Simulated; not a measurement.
Spin states of [ZnH]+ ([ZnH+]). Each multiplicity (1, 3) was relaxed separately, from its own r2SCANh/def2-TZVP geometry; that of the singlet:

```xyz
2

Zn     0.5254     0.1232    -0.5366
H     -0.5254    -0.1232     0.5366
```

Charge 1. Energies are electronic, without zero-point terms. Only these multiplicities were tried. The multiplicity alone is fixed; the spatial state is the one that the search reached.

Results with frozen-core CCSD(T)/def2-TZVP (restricted for the singlet, unrestricted otherwise):

```
state    ΔE (kcal/mol)  <S²> of the reference  point group                                                           bonding                                                        Hessian
-------  -------------  ---------------------  -----------  ----------------------------------------------------------------  -------------------------------------------------------------
singlet            0.0                   0.00          C∞v                                                        same bonds                                                        minimum
triplet           51.9                   2.00          C∞v  separated Zn + H (closest contact Zn···H 3.6 Å, total charge +1)  shallow minimum of a very loose contact (lowest mode 97 cm⁻¹)
```

- singlet: Distances (Å): Zn1–H2 1.538.
- triplet: Shortest distance (Å): Zn1···H2 3.63.

Frozen core orbitals: 5, fewer than the noble-gas cores hold.
triplet: Which piece holds the charge and spin is not read from the run.
triplet: Distances between the pieces and their soft modes are only loosely converged.
